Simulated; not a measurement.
The gradient vanishes at this geometry of C6H6Si (point group Cs).

```xyz
13

C     -0.5941     1.3387    -1.3667
C     -0.7100     0.3352    -0.3911
C     -1.6190    -0.4980     0.3522
C     -2.9346    -0.4047     0.1654
C      0.5235     0.7618    -0.7077
C      1.9373     0.7520    -0.5810
Si     2.7733    -0.2834     0.5034
H     -1.2096    -1.2039     1.0696
H     -3.6331    -1.0227     0.7172
H     -3.3354     0.3025    -0.5528
H      2.4904     1.4433    -1.2126
H      2.0653    -1.2382     1.3803
H      4.2460    -0.2825     0.6240
```
Charge 0, spin multiplicity 1.

### Question
Is this stationary point a minimum or a saddle point for PBE0/def2-TZVP, restricted? Give the evidence from the Hessian.

### Answer
Minimum. Modes (cm⁻¹): 58, 81, 82, 191, 266, 348, 383, 522, 523, 568, 596, 744, 757, 812, 859, 937, 998, 1008, 1020, 1076, 1212, 1319, 1352, 1370, 1438, 1680, 1837, 2268, 2296, 3159, 3160, 3170, 3258. Another start of this set ends 2.78 eV lower at this level (C1=CC2=C[Si@H]2C=C1; C1).
